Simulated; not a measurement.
An input meant for `c1coc(-c2ccc(-c3ccc(-c4ccc(-c5ccc(-c6ccc(-c7ccc(-c8ccco8)o7)o6)o5)o4)o3)o2)c1` (charge 0, singlet; atoms displaced at random, 0.08 Å in each coordinate).

```yaml
crystal:
  periodic: [false, false, false]
  atoms:
    - {symbol: C, position_ang: [-10.406936, 3.223799, -0.135730]}
    - {symbol: C, position_ang: [-11.770489, 2.494468, -0.147873]}
    - {symbol: O, position_ang: [-11.412691, 0.937524, -0.228957]}
    - {symbol: C, position_ang: [-9.920108, 0.843662, -0.145292]}
    - {symbol: C, position_ang: [-9.520547, -0.346994, -0.126928]}
    - {symbol: C, position_ang: [-10.023710, -1.812637, -0.110832]}
    - {symbol: C, position_ang: [-8.981721, -2.540687, -0.068810]}
    - {symbol: C, position_ang: [-7.704550, -1.672003, -0.148621]}
    - {symbol: C, position_ang: [-6.469640, -2.260249, -0.207571]}
    - {symbol: C, position_ang: [-5.769274, -3.406344, -0.008604]}
    - {symbol: C, position_ang: [-4.393777, -3.222132, 0.016027]}
    - {symbol: C, position_ang: [-4.224092, -1.828406, -0.255278]}
    - {symbol: C, position_ang: [-3.053713, -0.934727, 0.006868]}
    - {symbol: C, position_ang: [-3.066832, 0.437913, -0.110086]}
    - {symbol: C, position_ang: [-1.400488, 0.744818, 0.080382]}
    - {symbol: C, position_ang: [-0.884633, -0.549293, -0.069484]}
    - {symbol: C, position_ang: [0.388054, -0.868925, -0.064659]}
    - {symbol: C, position_ang: [1.146657, -2.137024, -0.087760]}
    - {symbol: C, position_ang: [2.350638, -1.915560, 0.011513]}
    - {symbol: C, position_ang: [2.630436, -0.530595, -0.021611]}
    - {symbol: C, position_ang: [3.821521, 0.441162, -0.000622]}
    - {symbol: C, position_ang: [4.023059, 1.648767, -0.035261]}
    - {symbol: C, position_ang: [5.369038, 1.807569, -0.001078]}
    - {symbol: C, position_ang: [6.037406, 0.641506, -0.014438]}
    - {symbol: C, position_ang: [7.279017, 0.442246, 0.136850]}
    - {symbol: C, position_ang: [7.908883, -0.920810, -0.086508]}
    - {symbol: C, position_ang: [9.368073, -0.832458, 0.139580]}
    - {symbol: C, position_ang: [9.502793, 0.471927, 0.092781]}
    - {symbol: C, position_ang: [10.711603, 1.351213, 0.285316]}
    - {symbol: C, position_ang: [10.763614, 2.775387, 0.162634]}
    - {symbol: C, position_ang: [12.283364, 2.984887, 0.242186]}
    - {symbol: C, position_ang: [12.908645, 1.559951, 0.159100]}
    - {symbol: O, position_ang: [11.855713, 0.748604, 0.227772]}
    - {symbol: O, position_ang: [8.260067, 1.140549, 0.033262]}
    - {symbol: O, position_ang: [4.943213, -0.291977, 0.035969]}
    - {symbol: O, position_ang: [1.548766, 0.019196, -0.037129]}
    - {symbol: O, position_ang: [-1.955128, -1.623392, -0.019925]}
    - {symbol: O, position_ang: [-5.514957, -1.169946, -0.078104]}
    - {symbol: O, position_ang: [-8.063607, -0.638578, -0.039361]}
    - {symbol: C, position_ang: [-9.388404, 2.239602, -0.095144]}
    - {symbol: H, position_ang: [-10.390220, 4.306433, -0.166128]}
    - {symbol: H, position_ang: [-12.723995, 2.706397, -0.270353]}
    - {symbol: H, position_ang: [-11.083331, -1.793185, -0.077087]}
    - {symbol: H, position_ang: [-9.068636, -3.772538, -0.283003]}
    - {symbol: H, position_ang: [-6.314179, -4.486206, -0.027329]}
    - {symbol: H, position_ang: [-3.591092, -3.938465, 0.004667]}
    - {symbol: H, position_ang: [-3.690652, 1.176124, -0.008125]}
    - {symbol: H, position_ang: [-1.026707, 1.795644, -0.143992]}
    - {symbol: H, position_ang: [0.654605, -3.292167, 0.049548]}
    - {symbol: H, position_ang: [3.307322, -2.718702, 0.202610]}
    - {symbol: H, position_ang: [3.199925, 2.234242, 0.126056]}
    - {symbol: H, position_ang: [5.909934, 2.752088, 0.277992]}
    - {symbol: H, position_ang: [7.374502, -1.954459, 0.215208]}
    - {symbol: H, position_ang: [10.211884, -1.582047, 0.205229]}
    - {symbol: H, position_ang: [10.022791, 3.575417, 0.272254]}
    - {symbol: H, position_ang: [12.839792, 3.868406, 0.229057]}
    - {symbol: H, position_ang: [13.953485, 1.296655, 0.278801]}
    - {symbol: H, position_ang: [-8.315592, 2.268917, -0.071780]}
basis:
  gaussian: {orbitals: cc-pVTZ-PP, fitting: {mean_field: def2-universal-jkfit}}
hamiltonian: {xc: {name: wB97X-V}}
output: {forces: true}
```

```sh
$ dft run in.yaml --threads 2 --pin off --events-out ev --progress --plain --max-ram 32768MiB --backend cuda --devices 0, --max-vram 18GiB
```

(1) Predict how the program answers.

## Answers

(1) The program refused the input. The basis set is misnamed or doesn't suit the job.
```
Functional definition: wB97X-V
  name "wB97X-V"
  cite "Mardirossian & Head-Gordon, Phys. Chem. Chem. Phys. 16, 9904 (2014) doi:10.1039/C3CP54374A"
  cite "Becke, J. Chem. Phys. 107, 8554 (1997) doi:10.1063/1.475007"
  cite "Vydrov & Van Voorhis, J. Chem. Phys. 133, 244103 (2010) doi:10.1063/1.3521275"
  parameter omega = 0.3/bohr
  parameter cx = 0.167
  parameter cx1 = 0.603
  parameter cx2 = 1.194
  parameter css0 = 0.556
  parameter css1 = -0.257
  parameter cos0 = 1.219
  parameter cos1 = -1.850
  parameter b = 6.0
  parameter c = 0.01
  exchange = spin_sum(e_x_unif_sr(omega)*poly(b97_u_x, 1 - cx, cx1, cx2)) + cx*exact_x_sr(omega) + exact_x_lr(omega)
  correlation = spin_sum(e_c_pw_same_spin*poly(b97_u_same, css0, css1))
      + integral(e_c_pw_opposite_spin*poly(b97_u_opposite, cos0, cos1)) + vv10(b, c)
Error: [file] the basis set cc-pVTZ-PP has no functions for C
```

Cost: the run behind this (58 atoms in its input) lasted 2.5 s of wall time on one NVIDIA H100 GPU, with 2 threads of AMD EPYC 7R13. The host and GPU were shared, so the time is rough. The program was a development build.
